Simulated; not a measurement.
# Pt(C2H4)2 in a box, plane waves

DFT PBE, scalar-relativistic, plane waves, PAW, molecule in a box. The geometry was relaxed with Gaussian bases (BP86; Pt def2-SVP with ECP60, C def2-SVP, H def2-SVP).

```yaml
crystal:
  lattice:
    - [12.12, 0.0, 0.0]
    - [0.0, 12.12, 0.0]
    - [0.0, 0.0, 13.4]
  atoms:
    - { symbol: Pt, position: [0.49981436, 0.49981436, 0.50016866] }
    - { symbol: C, position: [0.54096535, 0.54096535, 0.65134851] }
    - { symbol: C, position: [0.45866254, 0.45866254, 0.65134851] }
    - { symbol: H, position: [0.51959158, 0.62834076, 0.66451642] }
    - { symbol: H, position: [0.62834076, 0.51959158, 0.66451642] }
    - { symbol: H, position: [0.37128713, 0.4800363, 0.66451642] }
    - { symbol: H, position: [0.4800363, 0.37128713, 0.66451642] }
    - { symbol: C, position: [0.54096535, 0.45866254, 0.34898881] }
    - { symbol: C, position: [0.45866254, 0.54096535, 0.34898881] }
    - { symbol: H, position: [0.51959158, 0.37128713, 0.3358209] }
    - { symbol: H, position: [0.62834076, 0.4800363, 0.3358209] }
    - { symbol: H, position: [0.37128713, 0.51959158, 0.3358209] }
    - { symbol: H, position: [0.4800363, 0.62834076, 0.3358209] }
basis:
  ecutwfc: 420
  ecutrho_ratio: 4
kpoints:
  mp_grid: { grid: [1, 1, 1] }
hamiltonian:
  xc: pbe
scf:
  occupations: { method: gaussian, width: 0.01 }
output:
  forces: true
  eigenvalues: true
  populations: true
```

Command:
```sh
dft run input.yaml --threads 2 --pin off --max-ram 5120MiB --backend cpu --events-out ev --progress --plain --runs-dir out
```
It took 7.9 s on 2 threads of Intel(R) Xeon(R) Platinum 8375C CPU @ 2.90GHz (Ice Lake) (shared host), peak memory 1.1 GiB.

Problem. How does the SCF go?

Solution. 
```
SCF iter   1: F=—  HF=-13653.301281 eV  |F-HF|=—  |Δ(HF+E_count)|=         —  Δρ=3.17e-3
preconditioner: auto → Resta (q_TF=auto, 1.437 Å⁻¹)  ε∞=1.2  [insulator: Δε(μ)=3.731 eV  Ē_g=10.229 eV  σ=0.010 eV  W_gap=1.00  n_
SCF iter   2: F=—  HF=-13653.317179 eV  |F-HF|=—  |Δ(HF+E_count)|=   1.59e-2  Δρ=2.04e-3
SCF iter   3: F=—  HF=-13653.327877 eV  |F-HF|=—  |Δ(HF+E_count)|=   1.07e-2  Δρ=1.36e-3
SCF iter   4: F=—  HF=-13653.321062 eV  |F-HF|=—  |Δ(HF+E_count)|=   6.81e-3  Δρ=2.60e-4
SCF iter   5: F=—  HF=-13653.321711 eV  |F-HF|=—  |Δ(HF+E_count)|=   6.49e-4  Δρ=8.22e-5
SCF iter   6: F=—  HF=-13653.321998 eV  |F-HF|=—  |Δ(HF+E_count)|=   2.87e-4  Δρ=1.16e-5
SCF iter   7: F=—  HF=-13653.321998 eV  |F-HF|=—  |Δ(HF+E_count)|=   2.83e-7  Δρ=4.08e-6
SCF iter   8: F=-13653.321999 eV  HF=-13653.321999 eV  |F-HF|=1.27e-8  |Δ(HF+E_count)|=   1.57e-7  Δρ=1.01e-6
```

Problem. Which levels lie next to the highest filled one (eV, counted from it)?

Solution. Filled: -5.34, -3.77, -3.72, -3.65, -2.21, -1.53, -1.53, -0.15, -0.03, 0.00. Empty: 3.48, 3.48, 4.39, 5.07, 5.07, 5.08, 5.47, 5.60.

Problem. What forces are left at this geometry, relaxed with Gaussian bases (eV/Å)?

Solution. 
```
Pt   0.00  0.00  0.00
C    0.04  0.04 -0.08
C   -0.04 -0.04 -0.08
H    0.09 -0.39 -0.07
H   -0.39  0.09 -0.07
H    0.39 -0.09 -0.07
H   -0.09  0.39 -0.07
C    0.04 -0.04  0.08
C   -0.04  0.04  0.08
H    0.09  0.39  0.07
H   -0.39 -0.09  0.07
H    0.39  0.09  0.07
H   -0.09 -0.39  0.07
```

The highest of the empty levels listed lie near the vacuum level and may be states of the box.

The forces come from the other functional as well as from the basis.
